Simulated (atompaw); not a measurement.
# What the settings do to the PAW (atompaw) potential of cerium

Base potential:

atompaw 4.2.0.5 input, output lines left out:

```
Ce 58
LDA-PW scalarrelativistic loggrid 2001 logderivrange -5 5 251
6 6 5 4 0 0
6 0 1
6 1 0
5 2 1
4 3 1
0 0 0
c
c
c
c
v
v
c
c
c
v
v
c
c
v
v
3
2.95 2.40 2.90 1.95
n
n
y
1.3
n
y
-0.45
n
custom rrkj gramschmidtortho gaussian
4 0 troulliermartins
2.15
2.95
2.50
2.95
2.95
2.95
0.90
0.90
```

All-electron outer shells of the reference configuration (LDA (PW92), scalar-relativistic, ld1.x):

```
shell  level (eV)  outermost node (bohr)  outermost maximum (bohr)
   4p     -216.63                   0.33                      0.62
   4d     -116.44                   0.31                      0.66
   5s      -46.71                   0.75                      1.37
   5p      -29.25                   0.81                      1.53
   4f      -11.59                      –                      0.71
   5d       -8.75                   0.92                      2.15
   6s       -8.75                   1.80                      3.50
   6p       -5.61                   2.12                      4.38
```

Cutoffs, loose and tight: the cutoffs (Ry, on a coarse ladder) from which the occupation-weighted sum of valence levels, in a spherical-Bessel basis at the reference potential, stays within 10 and 1 mRy of its value at 400 Ry. They see the waves, projectors and local potential, not the compensation charge or the core. A dash means not determined.

A true bound ghost makes a file unfit for plane-wave use even where its test errors are small: the radial tests pick states by their node count and pass the ghost by.

```csv
change,outcome,"cutoff, loose","cutoff, tight",bound ghosts
base,"generated, no UPF (negative core plus compensation charge)",160 Ry,260 Ry,s
"augmentation sinc compensation charge, radius 2.40 bohr; PAW radius 2.95 bohr; waves and projectors: custom rrkj gramschmidtortho",generated,160 Ry,260 Ry,s
wave 4f channel at -0.45 Ry: rc 0.90 bohr becomes 4f channel at -0.45 Ry: rc 2.34 bohr,"generated, no UPF (negative core plus compensation charge)",160 Ry,260 Ry,s
"waves 5s (bound); 6s (bound); 5p (bound); 6p (bound); 5d (bound); 5d channel at 1.3 Ry; 4f (bound); 4f channel at -0.45 Ry; augmentation gaussian compensation charge, radius 2.40 bohr; PAW radius 2.95 bohr; waves and projectors: bloechl","generated, no UPF (negative core plus compensation charge)",25 Ry,30 Ry,none
"augmentation gaussian compensation charge, radius 1.22 bohr; PAW radius 2.95 bohr; waves and projectors: custom rrkj gramschmidtortho","generated, no UPF (negative core plus compensation charge)",160 Ry,260 Ry,s
wave 5d channel at 1.3 Ry: rc 2.95 bohr becomes 5d channel at 1.3 Ry: rc 2.88 bohr,"generated, no UPF (negative core plus compensation charge)",160 Ry,260 Ry,s
"local potential troulliermartins scheme with l = 4 at 0 Ry, radius 1.72 bohr",failed: atompaw: The overlap operator has at least one negative eigenvalue!,–,–,–
"local potential bessel scheme, radius 2.90 bohr","generated, no UPF (negative core plus compensation charge)",160 Ry,260 Ry,none
functional PBE,"generated, no UPF (negative core plus compensation charge)",160 Ry,260 Ry,s
```

Cost: 9 timed runs behind this (1 unconverged or failed) lasted 10 to 11 s of wall time each (median 11 s), on one thread (processor not recorded).
